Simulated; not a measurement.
`FC[SiH2][ZnH]` → `[SiH2]` + `F[CH2][ZnH]`  (silylene formation by 1,1-elimination)

Computed with an electronic-structure code on PBE0-D4/def2-TZVP structures; ΔE is electronic, products minus reactants. CCSD(T)/CBS adds triple-zeta CCSD(T) − MP2 to the extrapolated MP2 energy (def2 sets, frozen cores). This one scheme is used for every species. DFT in def2-TZVPP. HSE06 is defined as in plane-wave codes. Scalar relativity is left out up to krypton. Each species was taken in one conformer, which may not be the lowest.

```json
{"species": "`FC[SiH2][ZnH]`", "HSE06-D4 energy (Eh)": "-2209.35824"}
{"species": "`[SiH2]`", "HSE06-D4 energy (Eh)": "-290.48020"}
{"species": "`F[CH2][ZnH]`", "HSE06-D4 energy (Eh)": "-1918.76688"}
```

Work out ΔE.

ΔE = (-290.48020) + (-1918.76688) − (-2209.35824) = 0.11116 Eh = +291.9 kJ/mol. CCSD(T)/CBS gives +272.2 kJ/mol.

Largest T1 diagnostic among the species: 0.014.

Leaving LDA and LC-ωPBE aside and taking each functional with its dispersion term where it has one, the values, not all of them listed here, spread over 40.0 kJ/mol, from BLYP-D4 to r2SCAN0-D4. LDA lies +31.0 kJ/mol from PBE without D4. From PBE to PBE0 (25 % exact exchange), in def2-TZVPP and without D4, ΔE moves by +9.8 kJ/mol. At CCSD(T), def2-SVP lies −11.5 kJ/mol from the extrapolated value and def2-TZVPP −7.5 kJ/mol.

Wall times of runs on species here (3 to 9 atoms): CCSD(T)/def2-SVP single point, 0.15 s on 2 threads; PBE0-D4/def2-TZVP vibrational analysis (3 runs), 0.9 to 88 s each on 2 to 4 threads. They ran on Arm Neoverse V2 or Intel Xeon Platinum 8175M (where recorded). Some hosts were shared with other jobs. The program was a development build.
